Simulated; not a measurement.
Values are calculated unless marked as measured or tabulated.
All-electron atom: the bohrium ion Bh+ in [Rn] 5f14 6d4 7s2.

Code: a radial shooting solver on a logarithmic mesh with Libxc functionals. Model: Dirac Kohn-Sham, BLYP, spin-unpolarised, spherical densities, finite nucleus; open shells fill j = l - 1/2 first; Fermi nuclear charge, rms radius 5.97 fm (estimated from 0.836 A^(1/3) + 0.57 fm).

Energy parts (hartree):
part                        energy
total                  -41794.1399
kinetic                 56867.4605
electron-nucleus      -113129.9891
Hartree                 15110.4690
exchange-correlation     -642.0804

Orbitals (lengths in bohr, moments of r in powers of bohr; r(90%) holds 90 % of the orbital's charge):
| orbital | occ. | eigenvalue (hartree) | r(90%) |
|---|---|---|---|
| 1s1/2 | 2 | -6220.453 | 0.0202 |
| 2s1/2 | 2 | -1236.400 | 0.0706 |
| 2p1/2 | 2 | -1201.899 | 0.0600 |
| 2p3/2 | 4 | -893.4910 | 0.0767 |
| 3s1/2 | 2 | -326.9001 | 0.172 |
| 3p1/2 | 2 | -310.2991 | 0.164 |
| 3p3/2 | 4 | -236.5236 | 0.195 |
| 3d3/2 | 4 | -210.4687 | 0.173 |
| 3d5/2 | 6 | -197.1513 | 0.181 |
| 4s1/2 | 2 | -90.87272 | 0.357 |
| 4p1/2 | 2 | -82.89334 | 0.355 |
| 4p3/2 | 4 | -62.27156 | 0.412 |
| 4d3/2 | 4 | -49.78331 | 0.411 |
| 4d5/2 | 6 | -46.29667 | 0.426 |
| 4f5/2 | 6 | -29.85996 | 0.412 |
| 4f7/2 | 8 | -28.85490 | 0.419 |
| 5s1/2 | 2 | -22.48562 | 0.700 |
| 5p1/2 | 2 | -19.02472 | 0.721 |
| 5p3/2 | 4 | -13.35063 | 0.839 |
| 5d3/2 | 4 | -8.29972 | 0.917 |
| 5d5/2 | 6 | -7.47806 | 0.957 |
| 6s1/2 | 2 | -3.85958 | 1.49 |
| 6p1/2 | 2 | -2.71752 | 1.64 |
| 6p3/2 | 4 | -1.70087 | 2.02 |
| 5f5/2 | 6 | -1.69527 | 1.26 |
| 5f7/2 | 8 | -1.54519 | 1.30 |
| 7s1/2 | 2 | -0.53404 | 3.95 |
| 6d3/2 | 4 | -0.49366 | 3.06 |
| 6d5/2 | 0 | -0.42764 | 3.31 |

The highest occupied level is 6d3/2 at -13.433 eV. The density falls to 0.001 e/bohr^3 at r = 4.38 bohr. Summed over all electrons, <r^2> = 71.79 bohr^2, which gives a Langevin (diamagnetic) susceptibility term of -56.9 x 10^-6 cm^3/mol. For comparison, the ionisation energy in NIST's Atomic Spectra Database is 17.5 eV (semi-empirical). In exact Kohn-Sham theory the highest level is minus the ionisation energy, but local and semilocal functionals leave it too shallow, through self-interaction and a potential that decays too fast; potentials with the right tail come closer. The electron density at the nucleus is 2.245e+07 e/bohr^3.

Beside tabulated values, note that spin-unpolarised runs miss the spin-polarisation part of the exchange energy of open shells.

The calculation behind this took 0.19 s (wall time) on one thread (processor not recorded).
